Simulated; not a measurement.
W(C(OH)H)(CO)5 (C6H2O6W), relaxed as a triplet with UKS PBE0-D4/def2-SVP, starting from the PBE0-D4/def2-SVP geometry of the neutral singlet. Force threshold 0.03 eV/Å.

In the def2 sets W takes a core potential; there is no spin–orbit coupling. At PBE0-D4/def2-SVP a singlet of charge 0 lies 1.82 eV below the triplet, each at its own geometry.

Start:

```xyz
15

W     0.305    0.285   -0.120
C    -0.946   -1.295    0.483
O    -2.251   -1.249    0.641
H    -0.561   -2.312    0.717
H    -2.618   -2.099    0.927
C     1.579    1.830   -0.712
O     2.272    2.681   -1.037
C    -0.635    1.543    1.231
O    -1.171    2.227    1.975
C     1.206   -0.990   -1.473
O     1.703   -1.706   -2.216
C    -1.108    0.872   -1.515
O    -1.900    1.192   -2.275
C     1.682   -0.318    1.296
O     2.444   -0.661    2.079
```

```tsv
step	energy (eV)	largest force component (eV/Å)	SCF passes
1	-20327.0918	1.487	36
2	-20327.2837	0.595	40
3	-20327.3347	0.211	36
4	-20327.3889	0.616	34
5	-20327.4119	0.972	35
6	-20327.4374	0.535	31
7	-20327.4486	0.231	31
8	-20327.4528	0.135	34
9	-20327.4535	0.022	30
10	-20327.4538	0.023	32
11	-20327.4550	0.125	32
13	-20327.4592	0.166	31
15	-20327.4713	0.554	31
17	-20327.4869	0.641	32
19	-20327.5421	0.694	32
21 (rejected)	-20327.5659	0.717	37
23	-20327.6413	0.217	31
25	-20327.6485	0.081	29
27	-20327.6509	0.132	32
29	-20327.6518	0.049	29
30	-20327.6521	0.019	29
```

Force components are those of the run's own axes.

End:

```xyz
15

W     0.563    0.126    0.165
C    -1.282   -1.024   -0.116
O    -2.288   -0.908    0.778
H    -1.330   -1.926   -0.748
H    -2.963   -1.582    0.625
C     1.262    1.758   -0.797
O     1.591    2.681   -1.388
C    -0.382    1.284    1.595
O    -0.896    1.929    2.386
C     1.480   -1.131   -1.181
O     1.983   -1.838   -1.928
C    -1.097    0.336   -1.095
O    -1.926    0.647   -1.868
C     2.181   -0.133    1.449
O     3.104   -0.217    2.123
```

Bonds formed: C2–C12 (atoms count from 1).

The force fell under the threshold at step 9, but the optimiser went on and released 0.199 eV more. No frequencies were taken in this run, so the end may be a saddle point.

Run time 4.6 min (4 threads of Arm Neoverse V2 on a shared host), peak host memory 0.96 GiB.
